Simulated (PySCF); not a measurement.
Electrostatic solvation of a mixed set.

All values: wB97X-D/def2-SVPD (PySCF, non-relativistic), each on one gas-phase PBE0-D3(BJ)/def2-SVP geometry that isn't relaxed in the solvent. The solvent is an IEF-PCM continuum (Bondi radii, 1.10 Å for H, scaled by 1.2). The model holds no explicit solvent molecules, cavitation or dispersion.

Task: Order them by E(solvent) − E(gas) in water (ε = 78.36), most negative first (kcal/mol).
A. `[CH2:1]1[CH2:2][CH2:3][C@H:4]2[CH2:5][C@H:6]2[CH2:7]1` with C7–C1–C2–C3 65°, C1–C2–C3–C4 -49°, C2–C3–C4–C5 -52°, C3–C4–C5–C6 109°
B. `[F:1][CH:2]([F:3])[C@:4]12[CH2:5][C@@H:6]3[C@H:7]([CH2:8]1)[C@H:9]23` with F1–C2–C4–C5 -54°
C. `[CH3:1][B:2]([OH:3])[O:4][CH:5]([CH3:6])[CH3:7]` with C1–B2–O3–H 1°, C1–B2–O4–C5 -179°, B2–O4–C5–C6 152°
D. `[CH2:1]=[CH:2][C:3](=[CH2:4])[CH:5]([CH3:6])[CH3:7]` with C1–C2–C3–C4 -176°, C2–C3–C5–C6 -158°

Result: C (-5.0), B (-3.7), D (-2.4), A (-1.1).

| SMILES | charge | ΔE (kcal/mol) | polarisation term (kcal/mol) | HOMO shift (eV) | dipole gas (D) | dipole solvent (D) | atoms | lowest singlet, gas (eV) | lowest singlet, solvent (eV) |
| --- | --- | --- | --- | --- | --- | --- | --- | --- | --- |
| CB(O)OC(C)C | 0 | -5.0 | -5.7 | -0.09 | 1.14 | 1.54 | 18 | 8.05 | 8.22 |
| FC(F)[C@]12C[C@@H]3[C@H](C1)[C@@H]32 | 0 | -3.7 | -4.2 | +0.18 | 2.13 | 2.66 | 17 | 7.75 | 7.77 |
| C=CC(=C)C(C)C | 0 | -2.4 | -2.7 | -0.03 | 0.31 | 0.48 | 19 | 5.77 | 5.60 |
| C1CC[C@H]2C[C@H]2C1 | 0 | -1.1 | -1.1 | +0.06 | 0.17 | 0.23 | 19 | 7.68 | 7.73 |

The polarisation term is half the interaction of the solute with the induced surface charges. Singlets are vertical TDDFT energies (frozen core, non-equilibrium response), the lowest in each medium.

wB97X-D is run here without its empirical dispersion term; that term would change no orbital, density or response property at a fixed geometry.

Run times: 8 timed runs behind this (TDDFT wB97X-D/def2-SVPD; inputs of 17 to 19 atoms) took 44 s to 5.4 min of wall time each (median 1.7 min), on one thread of Arm Neoverse V1 or Arm Neoverse V2 (where recorded). Some hosts were shared with other jobs.
